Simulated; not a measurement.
Results of a calculation; reference values are marked as such.
Task: The mean radii <r> (bohr) of the occupied orbitals of an atom or ion are listed with their occupations. Level of theory: scalar-relativistic Kohn-Sham, r2SCAN, spin-polarised, spherical densities, finite nucleus; meta-GGA in the generalised Kohn-Sham scheme; Fermi nuclear charge, rms radius of each element as measured or else 0.836 A^(1/3) + 0.57 fm (a radial shooting solver on a logarithmic mesh with Libxc functionals).

| orbital | occ. | <r> |
|---|---|---|
| 1s up | 1 | 0.01365 |
| 1s down | 1 | 0.01365 |
| 2s up | 1 | 0.05709 |
| 2s down | 1 | 0.05704 |
| 2p up | 3 | 0.05311 |
| 2p down | 3 | 0.05305 |
| 3s up | 1 | 0.1427 |
| 3s down | 1 | 0.1429 |
| 3p up | 3 | 0.1450 |
| 3p down | 3 | 0.1453 |
| 3d up | 5 | 0.1304 |
| 3d down | 1 | 0.1307 |

Name the element and its charge. Open shells, if any, are filled with parallel spins first.

Result: Z = 92, uranium, charge +68: U68+ in [Ar] 3d6. The 1s radius gives Z: for a bare nucleus <r> = (2 gamma + 1)/(2Z) with gamma = sqrt(1 - (Z/c)^2), 0.01349 bohr for Z = 92, and screening makes it slightly larger (0.01365 here). The occupations add up to 24, and the charge is Z minus that.

Timing: the calculation behind this took 0.11 s (wall time) on one thread (processor not recorded).
